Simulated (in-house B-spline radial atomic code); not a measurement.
RPA and G0W0 on LC-wPBE: neutral bohrium

Configuration [Rn] 5f14 6d5 7s2, highest spin, mean-field start LC-wPBE. Computed with an all-electron radial atomic-structure program (B-spline basis): all electrons, scalar-relativistic (spin-free one-electron X2C), finite nucleus, each spin shell either full or empty, empty states to l = 9 with an (l + 1/2)⁻⁴ tail; G0W0 by contour deformation at full frequency.

Without the two-electron picture change, the correlation of inner shells comes somewhat too large for so heavy an element.

Command:
```bash
python run_gw.py task.json out
```
Settings (radii: box in bohr, nucleus in fm):
```
Z                        107
electrons                107
configuration            [Rn] 5f14 6d5 7s2
hamiltonian              x2c
method                   lc_wpbe
lmax                     9
rms_radius               5.97332
spin_polarised           True
box_radius               40
intervals                71
```

Time taken, with all properties: 19 s on 1 thread of Arm Neoverse V1, on a shared host.

Energies (hartree):

```csv
term,value
mean-field total,-41564.24053
Hartree-Fock functional on these orbitals,-41550.34836
direct second order,-11.552
second-order exchange,2.7819
SOSEX correction,2.6303
```

(1) What is the RPA correlation energy, and what remains with SOSEX?

Quasi-particle levels (eV):

```tsv
level	occupied	mean field	Σx - vxc	Σc	QP weight	G0W0
7s down	yes	-8.470	1.41	?	?	?
6d up	yes	-9.000	-0.72	-0.16	0.913	-9.879
7s up	yes	-11.018	0.16	-0.94	0.918	-11.803
```

G0W0 = mean field + (Σx - vxc) + Σc, with Σc (partial-wave tail included) taken at the quasi-particle energy. Only the outer levels were computed. Levels of low weight are left out.

(2) Where does G0W0 put 7s down?

## Answers

(1) RPA gives -10.165 hartree (-2.59 eV per electron); RPA + SOSEX gives -7.5351, and the second-order doubles -8.77 hartree (no singles). RPA lacks exchange-type terms and so overcorrelates at short range.

(2) At -8.878 eV, with Σc = -1.82 eV and a quasi-particle weight of 0.945.
